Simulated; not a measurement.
All-electron atom: Fl in [Rn] 5f14 6d10 7s2 7p2 (a chosen configuration; the ground configuration is not known). All-electron calculation, scalar-relativistic Kohn-Sham, r2SCAN, spin-polarised, spherical densities, finite nucleus; open shells are filled with parallel spins first (spin-orbit coupling, left out, can overturn this in heavy ions); meta-GGA in the generalised Kohn-Sham scheme; Fermi nuclear charge, rms radius 6.1 fm (estimated from 0.836 A^(1/3) + 0.57 fm). Program: a radial shooting solver on a logarithmic mesh with Libxc functionals.

Radial electron density D(r) = 4 pi r^2 rho(r):

```
   r/bohr * D(r) (the largest magnitude, 241, reaches the edge; | marks zero)
  0.00136 |                      *
 0.001609 |                         *
 0.001888 |                            *
 0.002216 |                               *
   0.0026 |                                  *
 0.003051 |                                     *
 0.003609 |                                       *
 0.004236 |                                        *
 0.004971 |                                         *
 0.005833 |                                        *
   0.0069 |                                       *
 0.008097 |                                     *
 0.009502 |                                   *
  0.01115 |                                  *
  0.01309 |                                  *
  0.01548 |                                    *
  0.01817 |                                         *
  0.02132 |                                               *
  0.02502 |                                                    *
  0.02936 |                                                      *
  0.03473 |                                                    *
  0.04075 |                                                *
  0.04782 |                                            *
  0.05612 |                                           *
  0.06586 |                                              *
  0.07791 |                                                    *
  0.09143 |                                                      *
   0.1073 |                                                 *
   0.1259 |                                         *
   0.1478 |                                     *
   0.1748 |                                       *
   0.2051 |                                          *
   0.2407 |                                      *
   0.2825 |                            *
   0.3315 |                   *
   0.3921 |                 *
   0.4601 |                 *
     0.54 |                *
   0.6337 |             *
   0.7436 |         *
   0.8797 |      *
    1.032 |     *
    1.211 |   *
    1.422 |  *
    1.682 | *
    1.973 |*
    2.316 |*
    2.718 |*
    3.189 *
    3.773 *
    4.427 *
    5.195 *
    6.097 *
    7.155 *
    8.464 *
    9.932 *
    11.66 *
```

D(r) has 5 maxima, at r = 0.00493, 0.0301, 0.0885, 0.207, 0.475 bohr, and minima at 0.0118, 0.0535, 0.150, 0.389 bohr, inside which lie 1.77, 10.43, 30.25, 62.61 electrons.

The calculation behind this took 0.45 s of wall time on one thread (processor not recorded).
